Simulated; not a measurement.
The same hydrolysis along the group Mg, Zn, Cd.

Gas-phase electronic energies from the program, PBE0-D4/def2-TZVP geometries. CCSD(T)/CBS is the MP2 limit (def2-TZVPP, def2-QZVPP) plus CCSD(T) − MP2 in def2-TZVPP, frozen cores. This one scheme is used for every species. def2 core potentials past Kr. For Cd, Mg outer-core shells are correlated without core-valence functions, which leaves a few kJ/mol of doubt a bond. Scalar relativity is left out up to krypton. One conformer a species, not always the lowest.

```
                                     reaction  HF/CBS(def2) (kcal/mol)  CCSD(T)/CBS(def2) (kcal/mol)
`C[S][Mg][SH]` + H₂O → `[OH][Mg][SH]` + CH₃SH                     -2.4                          -0.8
`C[S][Zn][SH]` + H₂O → `[OH][Zn][SH]` + CH₃SH                     10.1                          11.5
`C[S][Cd][SH]` + H₂O → `[OH][Cd][SH]` + CH₃SH                     17.4                          18.2
```

Largest T1 diagnostic: 0.016, for `[OH][Zn][SH]`.

Wall-clock times of runs on species here: PBE0-D4/def2-TZVP vibrational analysis (7 runs), 0.8 to 97 s each. They ran on 2 to 4 threads of various AMD EPYC and Intel Xeon processors (where recorded). Some shared hosts; development build.
